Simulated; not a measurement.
One elementary step

Start structure (CH8AlNO, singlet), relaxed at PBE0-D4/def2-TZVP:

```xyz
12
angstrom
Al 0.0299 -0.2213 -0.5763
H 1.0336 -0.3003 -1.8292
C 0.5126 -0.9579 1.1860
N -1.7081 -0.2126 -0.9853
H 1.3544 1.9249 -0.7565
O 0.6053 1.7223 -0.1845
H 1.5634 -0.7922 1.4494
H -0.0977 -0.5404 1.9961
H 0.3559 -2.0410 1.2131
H -2.4571 -0.3827 -0.3349
H -2.0836 -0.0490 -1.9045
H 0.8916 1.8502 0.7265
```

The step: CH₆AlN ([CH3][AlH][NH2]) + H₂O → CH₆AlNO ([CH3][Al]([NH2])[OH]) + H₂; bonds formed: H2–H5; dative contacts that become bonds: Al1–O6; bonds broken: Al1–H2, H5–O6. Program: an electronic-structure code. Basis: def2-TZVPP and def2-QZVPP. Cores are frozen in the correlated methods. Extrapolation: Hartree–Fock as exp(−7.88 √X), correlation as X^−2.97. Energies below are by CCSD(T) at an estimated basis limit (MP2 extrapolated from triple and quadruple zeta, plus CCSD(T) − MP2 in triple zeta).

Question: What are the electronic barrier and the energy of the step, from the start structure to the end structure? (Judge from chemistry; the value comes from the calculation.)

Answer: Computed: Barrier 14.46 kcal/mol; step energy -14.36 kcal/mol (downhill); reverse barrier, their difference, 28.82 kcal/mol. Barrier and step energy count from the start structure, the reverse barrier from the end structure.

The saddle point: One imaginary mode of 1139i cm⁻¹.
```tsv
pair	start (Å)	saddle (Å)	end (Å)
Al1–O6	2.06	1.88	1.70
H2–H5	2.49	1.09	0.75
Al1–H2	1.61	1.78	2.88
H5–O6	0.96	1.19	2.84
```

Zero-point energy (harmonic, PBE0-D4): ZPE is 58.11 kcal/mol at the start and 55.83 kcal/mol at the saddle, so the barrier goes from 14.46 to 12.19 kcal/mol.

No T1 diagnostic of these runs exceeds 0.012.

The step is the kind of ligand exchange by which a precursor binds to a hydroxyl group, or is hydrolysed, in atomic layer deposition of oxides.

Labels in which every atom is bracketed show which atoms are joined, not bond orders.

For scale, one of the runs: CCSD(T)/def2-TZVPP, 247 basis functions, launched by `dft run in.yaml --threads 4 --pin off --events-out ev --progress --plain --max-ram 9574MiB`. Time: 2.7 min of wall clock on 4 CPU threads of an Arm Neoverse N1; the host was shared. Peak host memory: 5.1 GiB.
